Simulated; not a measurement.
Basis sets compared for Si₂N₄ (the lowest singlet isomer of a short search). Charge 0, multiplicity 1. Geometry r2SCAN-D4/def2-SVP. The program on 2 threads of Arm Neoverse V2 on a shared host; times are rough, and most runs start from earlier orbitals.

```xyz
6

Si    0.887   -1.489    0.717
Si    1.032    1.257   -0.934
N     1.369   -0.165   -0.155
N    -1.095   -0.878    0.721
N    -1.205    0.146    0.136
N    -0.988    1.130   -0.486
```

The restricted singlet is unstable towards broken spin symmetry in Hartree–Fock (as tested in another run); at PBE-D4/def2-SVP, PBE-D4/def2-TZVPD, r2SCAN-D4/def2-TZVP, r2SCAN-D4/def2-TZVPD and others this wasn't settled. The structure comes from a short search, and lower isomers may exist.

Binding counts from free atoms (Si triplet, N quartet) in the same basis, without a counterpoise term.

```json
{"level": "PBE-D4/def2-SVP", "functions": "92", "energy (Eh)": "-797.0957", "HOMO (eV)": "-6.20", "LUMO (eV)": "-3.29", "binding per atom (eV)": "4.45", "wall time": "1.1 s"}
{"level": "PBE-D4/def2-TZVP", "functions": "198", "energy (Eh)": "-797.5532", "HOMO (eV)": "-6.25", "LUMO (eV)": "-3.32", "binding per atom (eV)": "4.44", "wall time": "2.5 s"}
{"level": "r2SCAN-D4/def2-TZVP (with forces)", "functions": "198", "energy (Eh)": "-797.8935", "HOMO (eV)": "-6.46", "LUMO (eV)": "-3.27", "binding per atom (eV)": "4.02", "wall time": "6 s"}
{"level": "PBE0-D4/def2-SVP", "functions": "92", "energy (Eh)": "-797.1119", "HOMO (eV)": "-7.27", "LUMO (eV)": "-2.54", "binding per atom (eV)": "4.05", "wall time": "1.5 s"}
{"level": "PBE0-D4/def2-TZVP", "functions": "198", "energy (Eh)": "-797.5692", "HOMO (eV)": "-7.30", "LUMO (eV)": "-2.54", "binding per atom (eV)": "4.06", "wall time": "3.8 s"}
```

Estimate the rows for PBE-D4/def2-TZVPD, r2SCAN-D4/def2-TZVPD, PBE0-D4/def2-TZVPD.


```tsv
level	functions	energy (Eh)	HOMO (eV)	LUMO (eV)	binding per atom (eV)	wall time
PBE-D4/def2-TZVPD	234	-797.5549	-6.29	-3.35	4.44	4 s
r2SCAN-D4/def2-TZVPD	234	-797.8946	-6.48	-3.28	4.03	7.5 s
PBE0-D4/def2-TZVPD	234	-797.5706	-7.32	-2.56	4.06	5.5 s
```
